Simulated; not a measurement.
Reactions of `CCO[Si](C)(C)C`.

Gas-phase electronic energies from the program, PBE0-D4/def2-TZVP geometries. CCSD(T)/CBS is the MP2 limit (def2-TZVPP, def2-QZVPP) plus CCSD(T) − MP2 in def2-TZVPP, frozen cores. This one scheme is used for every species, atoms too. For atomizations the MP2-based limit and the directly extrapolated one differ by several kJ/mol either way, and by 10 to 25 for some Ge, Se and Sn compounds, so smaller differences from it don't rank the levels. Open shells (•) are unrestricted, without spin–orbit coupling. Spin–orbit coupling would lower the free atoms: a little for C, O, Si. For Ge outer-core shells are correlated without core-valence functions, so the limit isn't a true one: a few kJ/mol of doubt a bond, and 10 to 20 or more in all where bonds break to atoms. Scalar relativity is left out up to krypton. Each species was taken in one conformer, which may not be the lowest.

Order these by ΔE at CCSD(T)/CBS, lowest first. (An estimate is asked.)
A. `CCO[Si](C)(C)C` + HCl → `C[Si](C)(C)Cl` + `CCO`
B. `CCO[Si](C)(C)C` → `C[Si](C)(C)O` + `C=C`
C. `CCO[Si](C)(C)C` → 5 C• + 14 H• + O• + Si•
D. `CCO[Si](C)(C)C` + `C[NH][GeH3]` → `C[N]([GeH3])[Si](C)(C)C` + `CCO`

A (-10.4 kJ/mol), D (+38.9 kJ/mol), B (+64.2 kJ/mol), C (+8201.2 kJ/mol).

Largest T1 diagnostic: 0.012, for Si•.

Wall-clock times of runs on species here: PBE0-D4/def2-TZVP vibrational analysis (6 runs), 1.5 s to 4.7 min each. They ran on 2 to 4 threads of AMD EPYC 7R13 or Arm Neoverse V1 (where recorded), plus one NVIDIA H100 GPU for one of the runs. Some shared hosts and GPUs; development build.
